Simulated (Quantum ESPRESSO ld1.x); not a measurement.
Am VII, 89 electrons, occupied as [Rn] 5f3. Method: Dirac Kohn-Sham, PBEsol, spin-unpolarised, spherical densities, point nucleus; open shells fill j = l - 1/2 first; computed with ld1.x of Quantum ESPRESSO 7.5.

Unscreened Slater integrals over Kohn-Sham orbitals (eV). Large and small components are both included. Empty in this configuration: 5f7/2.

F0(5f5/2,5f5/2): 22.480
F2(5f5/2,5f5/2): 11.453
F4(5f5/2,5f5/2): 7.5697
F0(5f5/2,6p3/2): 17.492
F2(5f5/2,6p3/2): 7.6729
G2(5f5/2,6p3/2): 4.4164
G4(5f5/2,6p3/2): 3.4217
F0(5f5/2,6p1/2): 18.995
G2(5f5/2,6p1/2): 6.1375
F0(5f5/2,6s1/2): 20.041
G3(5f5/2,6s1/2): 6.1072
F0(5f5/2,5f7/2): 22.287
F2(5f5/2,5f7/2): 11.354
F4(5f5/2,5f7/2): 7.5031
G2(5f5/2,5f7/2): 11.339
G4(5f5/2,5f7/2): 7.4947
G6(5f5/2,5f7/2): 5.5342
F0(6p3/2,6p3/2): 15.357
F2(6p3/2,6p3/2): 8.4914
F0(6p3/2,6p1/2): 16.165
G2(6p3/2,6p1/2): 8.3756
F0(6p3/2,6s1/2): 16.670
G1(6p3/2,6s1/2): 10.022
F0(6p3/2,5f7/2): 17.416
F2(6p3/2,5f7/2): 7.7355
G2(6p3/2,5f7/2): 4.5762
G4(6p3/2,5f7/2): 3.5253
F0(6p1/2,6p1/2): 17.201
F0(6p1/2,6s1/2): 17.865
G1(6p1/2,6s1/2): 12.384
F0(6p1/2,5f7/2): 18.895
G4(6p1/2,5f7/2): 4.6819
F0(6s1/2,6s1/2): 18.644
F0(6s1/2,5f7/2): 19.921
G3(6s1/2,5f7/2): 6.2214
F0(5f7/2,5f7/2): 22.100
F2(5f7/2,5f7/2): 11.264
F4(5f7/2,5f7/2): 7.4435
F6(5f7/2,5f7/2): 5.4960

Time and hardware: the calculation behind this took 0.92 s (wall time) on one thread (processor not recorded).
